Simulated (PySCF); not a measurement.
Family: (BN)n rings. Isolated molecules, 0 K electronic values unless said otherwise. Each species was relaxed from one start; no search for lower structures was made at this level. Multiplicities of some members were assumed.

The HOMO–LUMO gap from two functionals at the same geometries (CAM-B3LYP-D3(BJ)/def2-SVP), both in PySCF: PBE-D3(BJ)/def2-SVP and CAM-B3LYP-D3(BJ)/def2-SVP. 

| species | PBE-D3(BJ)/def2-SVP (eV) |
|---|---|
| cyclo-B8N8 | 4.11 |
| cyclo-B9N9 | 4.62 |
| cyclo-B11N11 | 4.39 |
| cyclo-B12N12 | 3.99 |

### Question
What does CAM-B3LYP-D3(BJ)/def2-SVP give for each?

### Answer

- cyclo-B8N8: 8.44
- cyclo-B9N9: 8.97
- cyclo-B11N11: 8.71
- cyclo-B12N12: 8.27
Over these rows, drawn at random from the members with no instability flagged (it was tested for open shells, ions and some series alone), PBE minus CAM-B3LYP-D3(BJ): mean -4.32 eV, from -4.35 eV to -4.27 eV.
